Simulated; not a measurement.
A set of 12 reactions (ligand exchange), with CCSD(T)/CBS values in kJ/mol:

```
                                                                                    reaction      ΔE
                  `[CH3][InH][CH2][SiH3]` + `C[AsH]C` → `C[As](C)[SiH3]` + `[CH3][InH][CH3]`   -13.6
                          `C[SiH2][Al]([F])[SiH3]` + H₂S → `[F][Al]([SiH3])[SH]` + `C[SiH3]`  -121.4
       `[CH3][Al]([OH])[SiH3]` + `C[NH][AlH][OH]` → `C[NH][AlH][O][SiH3]` + `[CH3][AlH][OH]`  -105.9
                                   `B[S][AlH2]` + `N=C[SiH3]` → `[AlH2]/[N]=C\[SiH3]` + `BS`    23.0
                                                `[NH2][Ge][Br]` + H₂S → `[SH][Ge][Br]` + NH₃   -22.5
                                              `CO[Si](C)(O)F` + HBr → `CO[Si](C)(O)Br` + H–F    48.1
                        `O[SiH2][SiH](O)[SiH3]` + `N=CF` → `O[SiH2]/N=C/F` + `O[SiH2][SiH3]`   -70.8
                                  `[NH2][GaH][SiH2]C=O` + H–F → `O=C[SiH2]F` + `[NH2][GaH2]`  -101.5
              `O[SiH2]O[SiH2][SiH3]` + `[NH2][GeH3]` → `[SiH3][SiH2][NH][GeH3]` + `O[SiH2]O`    43.9
                                            `F[Si](F)(Br)Br` + HCl → `F[Si](Cl)(Br)Br` + H–F    47.6
`[CH3][InH][CH2][SiH3]` + `[OH][Mg][O][SiH3]` → `[SiH3][O][Mg][O][SiH3]` + `[CH3][InH][CH3]`  -110.2
                            `C#CC[CH2][GeH3]` + `[NH2][GeH3]` → `[GeH3][NH][GeH3]` + `C#CCC`   -25.9
```

Gas-phase electronic energies from the program, PBE0-D4/def2-TZVP geometries. CCSD(T)/CBS is the MP2 limit (def2-TZVPP, def2-QZVPP) plus CCSD(T) − MP2 in def2-TZVPP, frozen cores. This one scheme is used for every species. Double bonds are as drawn, so ΔE can hold a change between cis and trans. DFT in def2-TZVPP. B3LYP here is the variant with VWN-RPA as its local correlation; programs differ in this. Elements past krypton have def2 core potentials. For As, Br, Ga, Ge, In, Mg outer-core shells are correlated without core-valence functions, which leaves a few kJ/mol of doubt a bond. Scalar relativity is left out up to krypton. One conformer a species, not always the lowest.

(1) Give the mean, mean absolute and largest difference (level minus CCSD(T)/CBS, kJ/mol) for: r2SCAN-D4, ωB97M-V, B2PLYP, PBE, B3LYP, HF/def2-TZVPP, MP2/def2-TZVPP, SCS-MP2/def2-TZVPP, CCSD(T)/def2-TZVPP, HF/def2-QZVPP, MP2/def2-QZVPP, SCS-MP2/def2-QZVPP, MP2/CBS(def2), CCSD/CBS(def2). (Estimate.)

The largest T1 diagnostic in the set is 0.016, for `[NH2][GaH][SiH2]C=O` (customary mark 0.02).

CCSD(T)/CBS is a level of theory with its own doubt, and the functionals carry their triple-zeta basis error, so these figures describe this set and don't rank the functionals.

Answers

(1) The calculation gave: 
| level | mean | mean absolute | largest |
| --- | --- | --- | --- |
| r2SCAN-D4 | 0.4 | 3.6 | -10.7 |
| ωB97M-V | -1.1 | 3.6 | -10.1 |
| B2PLYP | -2.1 | 5.8 | 11.7 |
| PBE | 4.5 | 10.0 | 28.6 |
| B3LYP | -0.9 | 6.3 | 17.2 |
| HF/def2-TZVPP | -5.9 | 17.5 | -38.9 |
| MP2/def2-TZVPP | -3.4 | 4.1 | -10.3 |
| SCS-MP2/def2-TZVPP | -3.4 | 6.6 | -14.4 |
| CCSD(T)/def2-TZVPP | 0.8 | 2.3 | 6.9 |
| HF/def2-QZVPP | -6.2 | 18.9 | -41.9 |
| MP2/def2-QZVPP | -4.0 | 4.2 | -10.3 |
| SCS-MP2/def2-QZVPP | -3.9 | 6.1 | -14.5 |
| MP2/CBS(def2) | -4.2 | 4.7 | -10.5 |
| CCSD/CBS(def2) | -0.3 | 2.4 | -5.5 |

Wall times of runs on species here (2 to 13 atoms): PBE0-D4/def2-TZVPP single point (42 runs), 0.15 to 5.5 s each on 2 to 4 threads, plus one NVIDIA H100 GPU for 3 of the runs; B97M-V/def2-TZVPP single point (33 runs), 0.45 to 15 s each on 2 to 4 threads; wB97M-V/def2-TZVPP single point (42 runs), 0.55 to 19 s each on 2 to 4 threads, plus one NVIDIA H100 GPU for 3 of the runs; MP2/def2-QZVPP single point (33 runs), 3.9 to 85 s each on 2 to 4 threads, plus one NVIDIA H100 GPU for 3 of the runs; PBE0-D4/def2-TZVP relaxation (42 runs), 0.6 s to 2.9 min each on 2 to 4 threads, plus one NVIDIA H100 GPU for 3 of the runs; PBE0-D4/def2-TZVP vibrational analysis (33 runs), 1.2 s to 3.1 min each on 2 to 4 threads. They ran on various AMD EPYC, Arm Neoverse and Intel Xeon processors (where recorded). Some hosts and some GPUs were shared, and the program was a development build.
